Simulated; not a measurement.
The lutetium ion Lu3+, configuration [Kr] 4d10 4f14 5s2 5p5 6s1 (not the ground configuration).

Method: Dirac Kohn-Sham, exchange-only LDA, spin-unpolarised, spherical densities, finite nucleus; open shells fill j = l - 1/2 first; Fermi nuclear charge, rms radius 5.37 fm; computed with a radial shooting solver on a logarithmic mesh with Libxc functionals.

Energy parts (eV):
part                  energy
total             -396211.48
kinetic            441566.15
electron-nucleus  -983555.62
Hartree            153531.82
exchange            -7753.82

Orbitals (lengths in bohr, moments of r in powers of bohr; r(90%) holds 90 % of the orbital's charge):
| orbital | occ. | eigenvalue (eV) | r(90%) |
|---|---|---|---|
| 1s1/2 | 2 | -63119.18 | 0.0351 |
| 2s1/2 | 2 | -10765.09 | 0.127 |
| 2p1/2 | 2 | -10281.81 | 0.112 |
| 2p3/2 | 4 | -9165.597 | 0.122 |
| 3s1/2 | 2 | -2462.611 | 0.312 |
| 3p1/2 | 2 | -2247.872 | 0.304 |
| 3p3/2 | 4 | -2009.869 | 0.324 |
| 3d3/2 | 4 | -1643.274 | 0.296 |
| 3d5/2 | 6 | -1591.258 | 0.302 |
| 4s1/2 | 2 | -514.3552 | 0.688 |
| 4p1/2 | 2 | -426.8783 | 0.707 |
| 4p3/2 | 4 | -372.5548 | 0.755 |
| 4d3/2 | 4 | -228.2875 | 0.815 |
| 4d5/2 | 6 | -218.3755 | 0.832 |
| 5s1/2 | 2 | -91.8075 | 1.67 |
| 5p1/2 | 2 | -67.0186 | 1.87 |
| 5p3/2 | 3 | -59.6240 | 2.02 |
| 4f5/2 | 6 | -41.5901 | 1.20 |
| 4f7/2 | 8 | -40.0499 | 1.23 |
| 5d3/2 | 0 | -28.0484 | 2.93 |
| 5d5/2 | 0 | -27.3793 | 2.99 |
| 6s1/2 | 1 | -26.0671 | 3.97 |
| 6p1/2 | 0 | -20.2972 | 4.59 |
| 6p3/2 | 0 | -19.0817 | 4.84 |
| 7s1/2 | 0 | -11.8025 | 7.59 |
| 5f5/2 | 0 | -9.7620 | 6.59 |
| 5f7/2 | 0 | -9.7370 | 6.61 |

The highest occupied level is 6s1/2 at -26.067 eV. The configuration is held as typed, so some empty levels lie below it. Summed over all electrons, <r^2> = 37.80 bohr^2, which gives a Langevin (diamagnetic) susceptibility term of -29.9 x 10^-6 cm^3/mol.

The calculation behind this took 0.24 s of wall time on one thread (processor not recorded).
